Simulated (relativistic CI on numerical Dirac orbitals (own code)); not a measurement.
Level scheme of Fr XLVIII

Calculated at this level of theory: Dirac-Coulomb-Breit CI, KLI orbitals optimised for each configuration, a model potential for QED, unscaled Slater integrals (own radial code, finite nucleus).

CI space (outside the closed core [Ar] 3d10): 4s²4p⁶4d⁴, 4s²4p⁶4d³4f, 4s²4p⁵4d⁵, 4s4p⁶4d⁵, 4s4p⁶4d⁴4f, 4s²4p⁶4d³5s, 4s²4p⁶4d³5d, 4s²4p⁶4d³5g, 4p⁶4d⁶, 4p⁵4d⁷, 4s²4p⁶4d²5s², 4s²4p⁶4d4f5s², 4s4p⁶4d²4f5s², 4s²4p⁶4d5s²5d. Double excitations out of closed p, d and f shells are left out; levels of such configurations are missing from the list, as are those of other unlisted configurations, and high levels can miss mixing partners.

The lowest level is 4s²4p⁶4d⁴ ³P0, with 61 % of that term; Hund's rules for 4s²4p⁶4d⁴ give ⁵D with J = 0, of which the calculation keeps J, while another term leads.

```
No.  Configuration  Term  J   E (eV)   %  Next component (%)  Landé g
  1      4s²4p⁶4d⁴    ³P  0    0.000  61               25 ⁵D         
  2      4s²4p⁶4d⁴    ⁵D  1   38.469  56               44 ³P    1.495
  3      4s²4p⁶4d⁴    ³F  4   45.145  28               25 ¹G    1.060
  4      4s²4p⁶4d⁴    ⁵D  2   46.526  30               19 ³D    1.192
  5      4s²4p⁶4d⁴    ³F  3   48.159  31               20 ³G    1.109
  6      4s²4p⁶4d⁴    ⁵D  0   81.476  67               23 ¹S         
  7      4s²4p⁶4d⁴    ⁵D  2   81.654  56               13 ³P    1.305
  8      4s²4p⁶4d⁴    ³H  4   83.431  40               34 ⁵D    1.141
  9      4s²4p⁶4d⁴    ⁵D  3   84.110  49               30 ³G    1.185
 10      4s²4p⁶4d⁴    ³H  5   86.508  66               34 ³G    1.083
 11      4s²4p⁶4d⁴    ¹I  6   88.392  54               46 ³H    1.069
 12      4s²4p⁶4d⁴    ³D  1   88.675  44               39 ³P    1.055
 13      4s²4p⁶4d⁴    ³F  3   90.313  45               22 ³D    1.059
 14      4s²4p⁶4d⁴    ³G  4   90.985  53               40 ¹G    1.033
 15      4s²4p⁶4d⁴    ³F  2   91.670  34               29 ³P    1.073
 16      4s²4p⁶4d⁴    ³F  2   98.180  52               29 ³P    0.974
 17      4s²4p⁶4d⁴    ³F  4  100.769  65               29 ¹G    1.179
 18      4s²4p⁶4d⁴    ¹D  2  107.186  46               27 ³P    1.104
 19      4s²4p⁶4d⁴    ³P  0  115.714  51               49 ¹S         
 20      4s²4p⁶4d⁴    ⁵D  4  126.596  41               24 ³H    1.174
 21      4s²4p⁶4d⁴    ³F  3  127.111  41               33 ⁵D    1.213
 22      4s²4p⁶4d⁴    ³D  1  129.649  47               29 ³P    1.028
 23      4s²4p⁶4d⁴    ³G  5  130.750  66               34 ³H    1.137
 24      4s²4p⁶4d⁴    ³H  6  131.333  54               46 ¹I    1.084
 25      4s²4p⁶4d⁴    ³F  2  134.668  45               37 ³P    1.061
 26      4s²4p⁶4d⁴    ³D  3  135.736  37               30 ¹F    1.087
 27      4s²4p⁶4d⁴    ¹S  0  139.274  71               23 ³P         
 28      4s²4p⁶4d⁴    ³P  1  143.112  88               10 ³D    1.398
 29      4s²4p⁶4d⁴    ³F  3  143.293  63               33 ¹F    1.057
 30      4s²4p⁶4d⁴    ¹G  4  143.903  63               24 ³F    1.051
```

Energies count from the lowest computed level.

The mean weight of the leading LS term, summed over parents, in these 30 levels is 51 %, and that of the leading jj configuration (from the same eigenvectors) 98 %, so jj coupling describes them better and the LS labels are nominal.

At this charge energies of transitions that change n are usually good to better than 1 %, and those within a shell (Δn = 0) to a few per cent.

LS names give the leading component of a level, which can be under half, so a name can repeat, a term be missing and a line seem to break the LS rules.

Time and hardware: the calculation behind this took 1.4 s of wall time on one thread of Arm Neoverse V2. The host was shared with other jobs.
